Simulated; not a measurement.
Results of a calculation; reference values are marked as such.
Am18+, configuration [Xe] 4f14 5d9 (the NIST ground configuration).

Code: a radial shooting solver on a logarithmic mesh with Libxc functionals. Model: non-relativistic Kohn-Sham, LB94 model potential, spin-polarised, spherical densities, point nucleus; open shells are filled with parallel spins first (spin-orbit coupling, left out, can overturn this in heavy ions); relativity is left out, which matters for an element this heavy.

Energy parts (hartree):
| part | energy |
|---|---|
| kinetic | 27640.3954 |
| electron-nucleus | -64501.0223 |
| Hartree | 9703.1589 |
(The LB94 potential has no energy functional, so no total or exchange-correlation energy is given.)

Orbitals (lengths in bohr, moments of r in powers of bohr; r(90%) holds 90 % of the orbital's charge):
| orbital | occ. | eigenvalue (hartree) | <r^4> | r(90%) | <1/r> | <r> |
|---|---|---|---|---|---|---|
| 1s up | 1 | -3968.749 | 2.870e-07 | 0.0282 | 94.48 | 0.01590 |
| 1s down | 1 | -3968.749 | 2.870e-07 | 0.0282 | 94.48 | 0.01590 |
| 2s up | 1 | -704.7211 | 0.00004463 | 0.102 | 22.44 | 0.06646 |
| 2s down | 1 | -704.7158 | 0.00004463 | 0.102 | 22.44 | 0.06646 |
| 2p up | 3 | -683.3192 | 0.00002758 | 0.0902 | 22.50 | 0.05600 |
| 2p down | 3 | -683.3164 | 0.00002758 | 0.0902 | 22.50 | 0.05600 |
| 3s up | 1 | -189.8952 | 0.001416 | 0.240 | 8.865 | 0.1649 |
| 3s down | 1 | -189.8933 | 0.001416 | 0.240 | 8.865 | 0.1649 |
| 3p up | 3 | -179.2794 | 0.001223 | 0.232 | 8.837 | 0.1562 |
| 3p down | 3 | -179.2764 | 0.001223 | 0.232 | 8.837 | 0.1562 |
| 3d up | 5 | -159.3704 | 0.0007744 | 0.208 | 8.794 | 0.1352 |
| 3d down | 5 | -159.3640 | 0.0007744 | 0.208 | 8.794 | 0.1352 |
| 4s up | 1 | -58.71767 | 0.02662 | 0.497 | 4.036 | 0.3499 |
| 4s down | 1 | -58.71343 | 0.02663 | 0.497 | 4.035 | 0.3499 |
| 4p up | 3 | -53.73852 | 0.02710 | 0.500 | 3.966 | 0.3485 |
| 4p down | 3 | -53.73402 | 0.02712 | 0.500 | 3.965 | 0.3486 |
| 4d up | 5 | -44.42833 | 0.02748 | 0.504 | 3.828 | 0.3429 |
| 4d down | 5 | -44.42354 | 0.02749 | 0.504 | 3.828 | 0.3430 |
| 4f up | 7 | -31.50859 | 0.02606 | 0.499 | 3.617 | 0.3257 |
| 4f down | 7 | -31.50479 | 0.02607 | 0.499 | 3.616 | 0.3258 |
| 5s up | 1 | -22.61855 | 0.4027 | 0.977 | 1.953 | 0.6977 |
| 5s down | 1 | -22.60101 | 0.4018 | 0.976 | 1.955 | 0.6973 |
| 5p up | 3 | -20.59277 | 0.4626 | 1.01 | 1.877 | 0.7194 |
| 5p down | 3 | -20.57373 | 0.4617 | 1.01 | 1.879 | 0.7189 |
| 5d up | 5 | -16.97394 | 0.6286 | 1.10 | 1.719 | 0.7698 |
| 5d down | 4 | -16.95265 | 0.6276 | 1.10 | 1.721 | 0.7693 |
| 6s up | 0 | -11.96928 | 3.863 | 1.71 | 1.086 | 1.242 |
| 6s down | 0 | -11.95294 | 3.871 | 1.71 | 1.085 | 1.243 |
| 6p up | 0 | -11.09560 | 4.558 | 1.78 | 1.044 | 1.291 |
| 6p down | 0 | -11.08039 | 4.568 | 1.78 | 1.044 | 1.292 |

The highest occupied level is 5d down at -461.31 eV. Spin moment in Bohr magnetons: 1. For comparison, the ionisation energy in NIST's Atomic Spectra Database is 451 eV (theoretical). In exact Kohn-Sham theory the highest level is minus the ionisation energy; the functional's error, spin-orbit coupling or QED terms that a run lacks, the filling of open shells and the uncertainty of a tabulated value can all part the two. The density falls to 0.001 e/bohr^3 at r = 1.84 bohr. The spin density at the nucleus is -0.848 e/bohr^3 (1s 0.053, 2s -0.511, 3s 0.225, 4s 0.925, 5s -1.539). Summed over all electrons, <r^2> = 15.19 bohr^2, which gives a Langevin (diamagnetic) susceptibility term of -12 x 10^-6 cm^3/mol.

Run time: the run behind this needed 0.23 s (wall time) on one thread (processor not recorded).
